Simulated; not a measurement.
Consider the ligand exchange at a Zn–C bond: `[NH2][Zn][CH2]F` + `O[SiH3]` → `[NH2][Zn][O][SiH3]` + `CF`.

Computed with an electronic-structure code on PBE0-D4/def2-TZVP structures; ΔE is electronic, products minus reactants. CCSD(T)/CBS adds triple-zeta CCSD(T) − MP2 to the extrapolated MP2 energy (def2 sets, frozen cores). This one scheme is used for every species. Functionals use def2-TZVPP. Scalar relativity is left out up to krypton. Each species was taken in one conformer, which may not be the lowest.

| level | ΔE (kJ/mol) |
| --- | --- |
| r2SCAN0 | -96.1 |
| CCSD/def2-SVP | -120.0 |
| SCS-MP2/def2-TZVPP | -106.5 |
| HF/def2-QZVPP | -122.5 |

**Question.** What does CCSD(T)/CBS give? (Best estimate.)

**Answer.** The program gave: -99.9 kJ/mol. The listed levels differ from it by 3.8, -20.1, -6.6, -22.6 kJ/mol.

Largest T1 diagnostic among the species: 0.015.

At CCSD(T), def2-SVP lies −18.3 kJ/mol from the extrapolated value and def2-TZVPP −1.2 kJ/mol. From r2SCAN to r2SCAN0 (25 % exact exchange), in def2-TZVPP and without D4, ΔE moves by −3.9 kJ/mol.

Wall-clock times of runs on species here: PBE0-D4/def2-TZVP vibrational analysis (4 runs), 7.5 s to 2 min each. They ran on 2 to 4 threads of Arm Neoverse V1 or Arm Neoverse V2 (where recorded). Some shared hosts; development build.
